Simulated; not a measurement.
The nobelium ion No5+, 97 electrons, occupied as [Rn] 5f11. All-electron calculation, scalar-relativistic Kohn-Sham, r2SCAN, spin-polarised, spherical densities, finite nucleus; open shells are filled with parallel spins first (spin-orbit coupling, left out, can overturn this in heavy ions); meta-GGA in the generalised Kohn-Sham scheme; Fermi nuclear charge, rms radius 5.9 fm (estimated from 0.836 A^(1/3) + 0.57 fm). Program: a radial shooting solver on a logarithmic mesh with Libxc functionals.

Normalised radial functions P(r) = r R(r), r in bohr:

```
   r/bohr * 6p down (the largest magnitude, 0.995, reaches the edge; | marks zero)
0.0004918                             *
0.0007576                             *
 0.001176                             *
 0.001812                             *
 0.002791                             *
 0.004299                             |*
 0.006675                             | *
  0.01028                             |  *
  0.01584                             |   *
  0.02459                             |    *
  0.03788                             |   *
  0.05835                           * |
  0.08987                      *      |
   0.1395                            *|
    0.215                             |         *
   0.3311                             *
   0.5141              *              |
   0.7919                             |     *
     1.22                             |                          *
    1.879                             |                 *
    2.917                             |   *
    4.494                             *
```

6p down: eigenvalue -85.640 eV, 4 radial nodes at r = 0.0517, 0.146, 0.331, 0.730 bohr, <r> = 1.43 bohr, 90 % of the charge inside 2.03 bohr.

Timing: the calculation behind this took 0.28 s on one thread (processor not recorded).
